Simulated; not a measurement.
Program: an electronic-structure code.

input.yaml

```yaml
crystal:
  periodic: [false, false, false]
  atoms:
    - { symbol: Si, position_ang: [-0.808265, 0.307284, 0.415665] }
    - { symbol: O, position_ang: [0.003601, -0.391131, -0.903525] }
    - { symbol: C, position_ang: [-0.557263, -0.332438, -2.218519] }
    - { symbol: H, position_ang: [-2.152495, -0.336186, 0.507461] }
    - { symbol: H, position_ang: [-1.028916, 1.757991, 0.145502] }
    - { symbol: Si, position_ang: [0.49756, -0.08989, 2.328444] }
    - { symbol: H, position_ang: [1.591207, 0.075568, -0.643081] }
    - { symbol: F, position_ang: [2.286569, 0.562424, -0.201735] }
    - { symbol: H, position_ang: [-0.63805, 0.705327, -2.567747] }
    - { symbol: H, position_ang: [0.102033, -0.887657, -2.891563] }
    - { symbol: H, position_ang: [-1.550797, -0.79686, -2.233848] }
    - { symbol: H, position_ang: [1.43992, 1.021676, 2.598911] }
    - { symbol: H, position_ang: [1.236765, -1.368963, 2.166906] }
    - { symbol: H, position_ang: [-0.421967, -0.227146, 3.49723] }
basis:
  gaussian: { orbitals: "6-31G*" }
hamiltonian:
  xc: b3lyp
neb:
  order_check: false
  images: 5
  f_tol: 0.05
  max_iterations: 8
  max_displacement: 0.5
  optimiser: fire
  final_atoms:
    - { symbol: Si, position_ang: [-0.808265, 0.307284, 0.415665] }
    - { symbol: O, position_ang: [0.003601, -0.391131, -0.903525] }
    - { symbol: C, position_ang: [-0.557263, -0.332438, -2.218519] }
    - { symbol: H, position_ang: [-2.152495, -0.336186, 0.507461] }
    - { symbol: H, position_ang: [-1.028916, 1.757991, 0.145502] }
    - { symbol: Si, position_ang: [0.49756, -0.08989, 2.328444] }
    - { symbol: H, position_ang: [1.591207, 0.075568, -0.643081] }
    - { symbol: F, position_ang: [2.286569, 0.562424, -0.201735] }
    - { symbol: H, position_ang: [-0.63805, 0.705327, -2.567747] }
    - { symbol: H, position_ang: [0.102033, -0.887657, -2.891563] }
    - { symbol: H, position_ang: [-1.550797, -0.79686, -2.233848] }
    - { symbol: H, position_ang: [1.43992, 1.021676, 2.598911] }
    - { symbol: H, position_ang: [1.236765, -1.368963, 2.166906] }
    - { symbol: H, position_ang: [-0.421967, -0.227146, 3.49723] }
  initial_path: idpp
```

Launched with:

```bash
$ dft run input.yaml --threads 2 --pin off --max-ram 3072MiB --backend cpu --events-out ev --progress --plain --runs-dir out
```

Task: Does this input run?

Result: The input was rejected before any iteration.

```
Error: invalid value for `neb.final_atoms`: is identical to crystal.atoms — the two endpoints must differ for a path to exist
```

Time and hardware: the B3LYP/6-31G* path search behind this (14 atoms in its input) lasted 0.03 s of wall time on 2 threads of Intel Xeon Platinum 8259CL (Skylake/Cascade Lake). The host was shared, and the program was a development build.
